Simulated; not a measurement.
Reactions of C3H6BN (`BNC=C=C`).

Isolated molecules relaxed with PBE0-D4/def2-TZVP; ΔE leaves out vibrations. CBS: MP2 limit from def2 TZ/QZ plus the TZ coupled-cluster correction, frozen cores. This one scheme is used for every species. DFT in def2-TZVPP. One conformer a species, not always the lowest.

| reaction | CCSD/CBS(def2) (eV) | r2SCAN-D4 (eV) | HF/CBS(def2) (eV) | B2PLYP (eV) |
| --- | --- | --- | --- | --- |
| `BNC=C=C` + `CBC` → `BCBC` + `C=C=CN` | 1.41 | 1.42 | 1.44 | 1.47 |
| `BNC=C=C` + `FC([SiH3])S` → `BSC(F)[SiH3]` + `C=C=CN` | 0.63 | 0.58 | 0.67 | 0.64 |
| `BNC=C=C` + `[SiH3]O[SiH2][SiH3]` → `B[SiH]([SiH3])O[SiH3]` + `C=C=CN` | 1.79 | 1.76 | 1.84 | 1.85 |
| `BNC=C=C` + `COC(O)S` → `BSC(O)OC` + `C=C=CN` | 0.50 | 0.38 | 0.59 | 0.48 |
| `BNC=C=C` + `FCF` → `BC(F)F` + `C=C=CN` | 1.82 | 1.84 | 1.77 | 1.86 |
| `BNC=C=C` + H–F → `C=C=CF` + `BN` | 0.49 | 0.40 | 0.31 | 0.40 |
| `BNC=C=C` + CH₃OH → `C=C=CCO` + `BN` | -0.35 | -0.32 | -0.34 | -0.32 |
| `BNC=C=C` + `C[SiH](O)F` → `BO[SiH](C)F` + `C=C=CN` | 0.17 | 0.20 | 0.02 | 0.18 |

**Question.** Give the CCSD(T)/CBS values in the same order. (Estimate.)

**Answer.** Computed: 1.42, 0.61, 1.80, 0.46, 1.85, 0.51, -0.35, 0.19 eV.

Largest T1 diagnostic: 0.014, for `BSC(F)[SiH3]`.

Wall-clock times of runs on species here: PBE0-D4/def2-TZVP vibrational analysis (15 runs), 1.2 s to 3.3 min each. They ran on 2 to 4 threads of Arm Neoverse V1 or Arm Neoverse V2 (where recorded). Some shared hosts; development build.
